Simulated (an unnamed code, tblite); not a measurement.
Cost and result up the ladder for CH30Si21, an alloyed nanocrystal cut from the lattice of silicon (1 C, side) (52 atoms). Charge 0, multiplicity 1. Geometry: PBE-D4/def2-SVP.

Cartesian coordinates in Å:
```
C -2.102 -2.846 -1.046
Si -3.128 0.737 2.557
Si 0.433 -4.143 -3.176
Si 0.966 -3.781 0.534
Si -0.170 -0.267 0.329
Si 2.750 -1.333 -1.880
Si 0.325 -0.020 4.109
Si -0.982 3.597 3.967
Si 1.931 2.551 1.725
Si -0.705 -0.622 -3.438
Si 1.404 2.265 -2.068
Si -1.550 3.297 0.179
Si -0.696 -4.137 -1.103
Si -1.199 -0.601 2.417
Si -1.667 -1.009 -1.324
Si -2.533 3.000 2.297
Si 1.225 -1.963 -3.561
Si 1.766 -1.592 0.241
Si 0.395 1.989 0.038
Si 3.338 0.926 -2.195
Si 0.939 2.238 3.836
Si -0.156 1.648 -3.718
H -2.860 -3.137 -1.807
H -2.599 -2.927 -0.054
H -4.102 0.335 1.476
H -3.803 0.538 3.892
H -0.501 -4.540 -4.295
H 1.557 -5.148 -3.119
H 0.415 -3.941 1.930
H 2.058 -4.804 0.339
H 3.978 -2.209 -1.984
H -0.294 -0.216 5.472
H 1.546 -0.900 4.014
H -1.623 3.445 5.325
H -0.586 5.043 3.795
H 3.152 1.676 1.582
H 2.363 3.989 1.568
H -1.660 -1.063 -4.526
H 1.776 3.722 -2.230
H -2.510 2.864 -0.902
H -1.212 4.750 -0.045
H -1.294 -5.508 -0.885
H -1.586 -2.058 2.541
H -2.926 -0.181 -1.200
H -3.766 3.866 2.427
H 1.893 -1.823 -4.909
H 2.740 -1.176 1.318
H 4.320 1.364 -1.136
H 3.992 1.101 -3.544
H 1.904 2.639 4.929
H -1.386 2.514 -3.598
H 0.429 1.851 -5.095
```

The unnamed code on 2 threads of AMD EPYC 7R13 on a shared host and a share (18 GiB) of an NVIDIA H100 80GB HBM3. Times are rough, summed over both states, and most runs start from the orbitals of an earlier one. PBE0-D4/def2-SVP serves as the yardstick here, not as an exact answer. The other state is a doublet.

The xTB rows come from tblite. Single mean-field runs in def2-SVP are fitted with def2-universal-jkfit. HOMO above LUMO, or a gap near zero within one spin, warns that the state may not be the lowest or that an electron is smeared out.

Raw xTB energies of ions are shifted by several eV.

| level | functions | vertical IE (eV) | difference from PBE0-D4/def2-SVP (eV) | remarks |
| --- | --- | --- | --- | --- |
| PBE0-D4/def2-SVP | 542 | 8.21 | 0.00 | – |
| revPBE-D4/def2-SVP | 542 | 7.81 | -0.40 | gap within one spin near zero (+1 doublet) |
| GFN1-xTB | 253 | 12.36 | 4.15 | – |
| PBE-D4/def2-SVP (with forces) | 542 | 7.72 | -0.49 | gap within one spin near zero (+1 doublet) |
| GFN2-xTB | 223 | 10.15 | 1.94 | – |

**Question.** Estimate how long each takes.

**Answer.** revPBE-D4/def2-SVP 16 s; PBE-D4/def2-SVP (with forces) 17 s; PBE0-D4/def2-SVP 25 s. On shared hardware such times vary by a factor of up to 3.
